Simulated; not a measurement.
A set of 12 reactions (ligand exchange), with CCSD(T)/CBS values in kJ/mol:

| reaction | ΔE |
| --- | --- |
| `[F][In]([Cl])[SeH]` + H–F → `[F][In]([F])[SeH]` + HCl | 62.7 |
| `B[SiH2]N` + `N[SiH](N)Cl` → `N[SiH2]N[SiH](N)Cl` + BH₃ | -97.8 |
| `B[SiH2]N` + `N[SiH](O)Cl` → `N[SiH2]O[SiH](N)Cl` + BH₃ | -149.2 |
| `OB(Br)O[SiH3]` + H–F → `OB(F)O[SiH3]` + HBr | -57.9 |
| `BC(C)B[SiH3]` + `OC(O)O` → `OC(O)O[SiH3]` + `BC(B)C` | -100.2 |
| `C#C[O][GeH2][CH3]` + H₂Se → `[CH3][GeH2][SeH]` + `C#CO` | -10.4 |
| `F[SiH2]C[SiH3]` + HI → `[SiH3]C[SiH2]I` + H–F | 39.7 |
| `Cl[SiH2]S[SiH](Cl)Cl` + HCl → `Cl[SiH](Cl)Cl` + `S[SiH2]Cl` | -30.6 |
| `[CH3][Ge][F]` + NH₃ → `[CH3][Ge][NH2]` + H–F | 34.0 |
| `B[SiH](C)CF` + `FC([SiH3])S` → `BSC(F)[SiH3]` + `C[SiH2]CF` | -120.6 |
| `[OH][Al]([F])[ZnH]` + NH₃ → `[NH2][Al]([OH])[F]` + `[ZnH2]` | -44.1 |
| `[NH]=[Mo](=[NH])([NH2])[Cl]` + NH₃ → `[NH]=[Mo](=[NH])([NH2])[NH2]` + HCl | 88.3 |

Calculated with an electronic-structure code (gas phase, PBE0-D4/def2-TZVP geometries, no zero-point term in ΔE). CCSD(T)/CBS adds triple-zeta CCSD(T) − MP2 to the extrapolated MP2 energy (def2 sets, frozen cores). This one scheme is used for every species. DFT in def2-TZVPP. B3LYP here is the variant with VWN-RPA as its local correlation; programs differ in this. def2 core potentials past Kr. For Br, Ge, I, In, Mo, Se outer-core shells are correlated without core-valence functions, which leaves a few kJ/mol of doubt a bond. Scalar relativity is left out up to krypton. Each species was taken in one conformer, which may not be the lowest.

Question: Give the mean, mean absolute and largest difference (level minus CCSD(T)/CBS, kJ/mol) for: PBE-D4, PBE0-D4, ωB97X-V, ωB97M-V, B2PLYP, r2SCAN, B3LYP, HF/def2-TZVPP, MP2/def2-TZVPP, SCS-MP2/def2-TZVPP, CCSD/def2-TZVPP, CCSD(T)/def2-TZVPP, HF/def2-QZVPP, SCS-MP2/def2-QZVPP. (Estimate.)

Answer: the program gave:
| level | mean | mean absolute | largest |
| --- | --- | --- | --- |
| PBE-D4 | 5.8 | 9.2 | 23.7 |
| PBE0-D4 | 3.7 | 6.0 | 16.1 |
| ωB97X-V | 1.0 | 5.4 | 13.0 |
| ωB97M-V | -0.6 | 4.3 | 11.2 |
| B2PLYP | -0.5 | 6.2 | 14.3 |
| r2SCAN | 1.1 | 6.2 | 9.8 |
| B3LYP | 1.2 | 9.4 | 19.9 |
| HF/def2-TZVPP | -3.5 | 13.7 | -32.3 |
| MP2/def2-TZVPP | -2.3 | 6.2 | 11.9 |
| SCS-MP2/def2-TZVPP | -2.2 | 6.5 | -11.5 |
| CCSD/def2-TZVPP | -0.7 | 4.2 | 12.6 |
| CCSD(T)/def2-TZVPP | -0.4 | 2.6 | 8.8 |
| HF/def2-QZVPP | -3.8 | 14.5 | -33.0 |
| SCS-MP2/def2-QZVPP | -2.1 | 5.9 | -12.2 |

The largest T1 diagnostic in the set is 0.022, for `[NH]=[Mo](=[NH])([NH2])[NH2]` (customary mark 0.02).

CCSD(T)/CBS is a level of theory with its own doubt, and the functionals carry their triple-zeta basis error, so these figures describe this set and don't rank the functionals.

Wall times of runs on species here (2 to 15 atoms): PBE-D4/def2-TZVPP single point (39 runs), 0.2 to 7.5 s each on 2 to 4 threads, plus one NVIDIA H100 GPU for 3 of the runs; wB97X-V/def2-TZVPP single point (39 runs), 0.4 to 18 s each on 2 to 4 threads, plus one NVIDIA H100 GPU for 3 of the runs; MP2/def2-QZVPP single point (26 runs), 7 to 42 s each on 2 to 4 threads, plus one NVIDIA H100 GPU for 4 of the runs; PBE0-D4/def2-TZVP vibrational analysis (31 runs), 1.2 s to 4.2 min each on 2 to 4 threads, plus one NVIDIA H100 GPU for one of the runs. They ran on various AMD EPYC, Arm Neoverse and Intel Xeon processors (where recorded). Some hosts and some GPUs were shared, so the times are rough. The program was a development build.
